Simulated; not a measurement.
The uranium ion U3+, 89 electrons, occupied as [Rn] 6d3 (not the ground configuration).

Method: scalar-relativistic Kohn-Sham, PBE, spin-unpolarised, spherical densities, finite nucleus; Fermi nuclear charge, rms radius 5.8571 fm; computed with a radial shooting solver on a logarithmic mesh with Libxc functionals.

Energy parts (eV):
part                       energy
total                  -760810.87
kinetic                 893494.29
electron-nucleus      -1921340.07
Hartree                 279827.68
exchange-correlation    -12792.77

Orbitals (lengths in bohr, moments of r in powers of bohr):
| orbital | occ. | eigenvalue (eV) | <r> | <r^2> |
|---|---|---|---|---|
| 1s | 2 | -115957.9 | 0.01366 | 0.0002620 |
| 2s | 2 | -21716.24 | 0.05733 | 0.003913 |
| 2p | 6 | -18062.62 | 0.05340 | 0.003497 |
| 3s | 2 | -5513.898 | 0.1479 | 0.02506 |
| 3p | 6 | -4498.933 | 0.1521 | 0.02685 |
| 3d | 10 | -3614.797 | 0.1384 | 0.02237 |
| 4s | 2 | -1434.776 | 0.3203 | 0.1157 |
| 4p | 6 | -1102.936 | 0.3449 | 0.1350 |
| 4d | 10 | -767.8655 | 0.3579 | 0.1474 |
| 4f | 14 | -412.8629 | 0.3544 | 0.1471 |
| 5s | 2 | -349.1260 | 0.6660 | 0.4953 |
| 5p | 6 | -246.1069 | 0.7478 | 0.6268 |
| 5d | 10 | -136.8041 | 0.8716 | 0.8607 |
| 6s | 2 | -80.0349 | 1.419 | 2.240 |
| 6p | 6 | -52.9621 | 1.694 | 3.204 |
| 6d | 3 | -26.4908 | 2.320 | 6.073 |

The highest occupied level is 6d at -26.491 eV. The electron density at the nucleus is 6.766e+06 e/bohr^3 (large components only).

The run behind this took 0.16 s (wall time) on one thread (processor not recorded).
